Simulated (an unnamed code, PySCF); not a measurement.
C6H13O, SMILES C[C](C)CC(C)O, multiplicity 2. Atoms are numbered in the order given.

```xyz
20

C     -1.6078     1.4191    -1.0113
C     -1.0934     0.2785    -0.1940
C     -1.7996    -1.0380    -0.2342
C     -0.0780     0.5296     0.8829
C      1.3188    -0.0716     0.6299
C      1.9221     0.3661    -0.7013
O      1.1920    -1.4859     0.6989
H     -1.9754     1.0855    -1.9968
H     -2.4642     1.9326    -0.5194
H     -0.8378     2.1911    -1.1766
H     -2.6560    -1.0650     0.4759
H     -1.1212    -1.8553     0.0510
H     -2.2154    -1.2507    -1.2335
H      0.0548     1.6139     1.0366
H     -0.4258     0.1111     1.8469
H      1.9785     0.2823     1.4505
H      1.2819     0.0398    -1.5355
H      2.0271     1.4617    -0.7497
H      2.9263    -0.0697    -0.8404
H      2.0383    -1.8781     0.4494
```
Charge 0, spin multiplicity 2.

Geometry optimised at B3LYP-D3(BJ)/def2-SVP. The isomer is the one that the SMILES or the coordinates give; other isomers of the formula were not compared. Other conformers were not sampled.

Two levels are set side by side: PBE-D3(BJ)/def2-SVP (unnamed code) and B3LYP-D3(BJ)/def2-SVP (unnamed code). Each level has its own optimised geometry; the coordinates shown are those of the second. Frequencies come from the Hessian of PySCF at each geometry. Differences are taken from unrounded values.

```tsv
quantity	B3LYP-D3(BJ)
mean bond length (Å)	1.221
bond C1–C2 (Å)	1.494
bond C2–C3 (Å)	1.495
bond C2–C4 (Å)	1.501
bond C4–C5 (Å)	1.542
bond C5–C6 (Å)	1.526
bond C5–O7 (Å)	1.422
bond C1–H8 (Å)	1.103
bond C1–H9 (Å)	1.113
bond C1–H10 (Å)	1.103
bond C3–H11 (Å)	1.113
bond C3–H12 (Å)	1.100
bond C3–H13 (Å)	1.103
bond C4–H14 (Å)	1.103
bond C4–H15 (Å)	1.107
bond C5–H16 (Å)	1.111
bond C6–H17 (Å)	1.101
highest harmonic wavenumber (cm⁻¹)	3819
mean harmonic wavenumber (cm⁻¹)	1442
zero-point energy (kcal/mol)	111.35
```

Q: What does PBE-D3(BJ) give, and how far is it from B3LYP-D3(BJ)? (The exact figures need the calculation; the answer reports its results.)

A: 
```csv
quantity,PBE-D3(BJ),PBE-D3(BJ) minus B3LYP-D3(BJ)
mean bond length (Å),1.228,0.006
bond C1–C2 (Å),1.495,0.000
bond C2–C3 (Å),1.495,0.001
bond C2–C4 (Å),1.502,0.001
bond C4–C5 (Å),1.547,0.005
bond C5–C6 (Å),1.528,0.002
bond C5–O7 (Å),1.427,0.006
bond C1–H8 (Å),1.111,0.008
bond C1–H9 (Å),1.122,0.008
bond C1–H10 (Å),1.110,0.008
bond C3–H11 (Å),1.121,0.008
bond C3–H12 (Å),1.108,0.008
bond C3–H13 (Å),1.111,0.007
bond C4–H14 (Å),1.111,0.008
bond C4–H15 (Å),1.116,0.009
bond C5–H16 (Å),1.121,0.010
bond C6–H17 (Å),1.109,0.008
highest harmonic wavenumber (cm⁻¹),3706,-113
mean harmonic wavenumber (cm⁻¹),1403,-39
zero-point energy (kcal/mol),108.34,-3.02
```

Exact exchange shortens and stiffens bonds; PBE has none. Differences between two approximate levels are no errors against the true value.
